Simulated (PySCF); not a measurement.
Molecules (atom-mapped SMILES):
1. `[O:1]=[N+:2]([O-:3])[c:4]1[cH:5][cH:6][cH:7][cH:8][c:9]1[F:10]`
2. `[CH3:1][As:2]([CH3:3])[CH2:4][CH2:5][F:6]`
3. `[F:1][CH2:2][CH2:3][AsH2:4]`

Couplings at B3LYP/pcJ-1 (pcSseg-1 on atoms past Ar), PySCF, geometries PBE0-D3(BJ)/def2-SVP, gas phase, one conformer each, non-relativistic.

List the couplings to ¹⁹F of 5 Hz or more (2 Hz over four bonds), one row for each set of pairs made equivalent by symmetry, fast rotation or ring inversion, averaged. Isotopes: ¹³C, ¹⁹F, ¹H, ¹⁷O; all four Ramsey terms are included.

## Answers


```tsv
molecule	pair	bonds	J (Hz)
1	C9, F10	1	-340.9
1	C8, F10	2	18.7
1	F10, H(C8)	3	11.6
1	C5, F10	3	-6.7
1	C7, F10	3	6.5
1	O1, F10	4	-19.2
1	C6, F10	4	7.8
1	F10, H(C5)	4	7.6
1	F10, H(C7)	4	3.7
2	C5, F6	1	-227.7
2	F6, H(C5)	2	55.5
2	C4, F6	2	23.2
2	F6, H(C4)	3	31.0
2	C1, F6	4	2.7
3	F1, C2	1	-235.2
3	F1, H(C2)	2	54.9
3	F1, C3	2	26.0
3	F1, H(C3)	3	25.7
```

One-bond C–F values run tens of Hz too large at this level.

Timing: 3 timed runs behind this (inputs of 10 to 16 atoms) needed 16 s to 2 min of wall time each, on one thread of Arm Neoverse V2 (where recorded). For example: B3LYP/pcJ-1 indirect spin-spin coupling, 48 s. Some hosts were shared with other jobs.
